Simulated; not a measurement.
**Ligand exchange: InH2Cl + SiH2(CH3)(OH) → InH2(OH) + SiH2(CH3)Cl**

Species: InH2Cl `[Cl][InH2]`, singlet; SiH2(CH3)(OH), singlet; InH2(OH), singlet; SiH2(CH3)Cl ((chlorosilyl)methane), singlet. The partners trade Cl for OH: In–Cl and Si–OH bonds give way to In–OH and Si–Cl.

Shapes, held fixed at every level: PBE0-D4/def2-TZVP. Flexible molecules stand in one conformer, not always the lowest. Programs: an electronic-structure code. The zero-point and thermal change to 298 K, harmonic and unscaled (PBE0-D4/def2-TZVP), is -1.0 kJ/mol.

```tsv
level	kind	ΔH(298 K) (kJ/mol)	less CCSD(T)/def2-TZVPP	core time (sum over the molecules)
HF/def2-TZVPP	Hartree–Fock	+104.8	+25.0	–
B3LYP-D4/def2-TZVPP	global hybrid	+80.8	+1.0	28 s
BHLYP-D4/def2-TZVPP	global hybrid	+91.6	+11.8	25 s
wB97X-V/def2-TZVPP	range-separated hybrid	+79.6	-0.2	45 s
B2PLYP/def2-TZVPP	double hybrid	+80.3	+0.5	27 s
MP2/def2-TZVPP	perturbation theory	+77.7	-2.1	–
CCSD(T)/def2-TZVPP	coupled cluster or CI	+79.8	0.0	3.4 min
```

The highest level, CCSD(T)/def2-TZVPP, gives ΔH(298 K) = +79.8 kJ/mol; the levels span +77.7 to +104.8. The column of differences is taken from that level and isn't an error. No measured value is set beside it here. For atoms past krypton def2 sets carry core potentials with scalar relativity. Outer-core shells of In are correlated, in sets that cover them unevenly. Core time is wall time times threads, on shared x86 and Arm servers, and rough.

Timing: 24 timed runs behind this (inputs of 4 to 9 atoms) took 0.85 s to 2.1 min of wall time each (median 4.8 s), on 2 to 4 threads of AMD EPYC 7R13 or Arm Neoverse V1 (where recorded). For example: BHLYP-D4/def2-TZVPP single point (4 runs), 0.85 to 6.5 s each; PBE0-D4/def2-TZVP vibrational analysis (4 runs), 5.5 s to 2.1 min each. Each time covers all that its run computed. Some hosts were shared, and the program was a development build.
